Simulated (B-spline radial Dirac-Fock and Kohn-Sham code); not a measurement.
**How the binding energies of Ra⁷⁹⁺ add up**

System: radium as Ra⁷⁹⁺, [He] 2s2 2p5; nuclear rms radius 5.7211 fm (A = 226).

Input file task.json (cfg lists n, l and occupation; rrms is the nuclear radius in fm):

```json
{"items": [{
  "Z": 88,
  "q": 79,
  "cfg": [[1, 0, 2], [2, 0, 2], [2, 1, 5]],
  "A": 226,
  "rrms": 5.7211,
  "do": ["binding"]
}]}
```

Run with: `python xray_run.py task.json out`

Method: relaxed Dirac-Fock hole states (ΔSCF) with Breit and QED corrections and a finite nucleus. Computed with a radial finite-basis atomic code. Electron correlation is not included. Energies are counted from the vacuum level.

All terms are in eV, carry their sign (relaxation lowers the binding energy) and add up to the binding energy; ⟨r⟩ is the mean radius of the orbital in the initial state.

| subshell | −ε (Koopmans) | relaxation | Breit | self-energy | vacuum polarisation | binding energy | ⟨r⟩ (bohr) |
| --- | --- | --- | --- | --- | --- | --- | --- |
| 1s | 113136.3 | -23.55 | -378.94 | -287.88 | 67.38 | 112513.3 | 0.015 |
| 2s | 27154.5 | -2.60 | -44.71 | -48.02 | 10.69 | 27069.9 | 0.059 |
| 2p | 24444.0 | -3.17 | -49.98 | -4.96 | 0.28 | 24386.1 | 0.057 |

For the deepest level, K (1s), the Breit terms make up -0.337 % of the binding energy, QED -0.196 % and orbital relaxation -0.021 %.

Going to the tabulated ground configuration of the next ion removes an electron from L2,3 (2p), computed at 24386.1 eV. NIST lists 23300 ± 140 eV as the ionisation energy of this species (theoretical), -1086.13 eV from the computed value. Where a p, d or f shell is open in either ion the computed value averages over both j values and all terms, while the table refers to the lowest levels; that difference holds spin-orbit splitting (largest in heavy or highly charged ions), term energies where several electrons share open shells, and correlation, and it can reach 10 % or more.
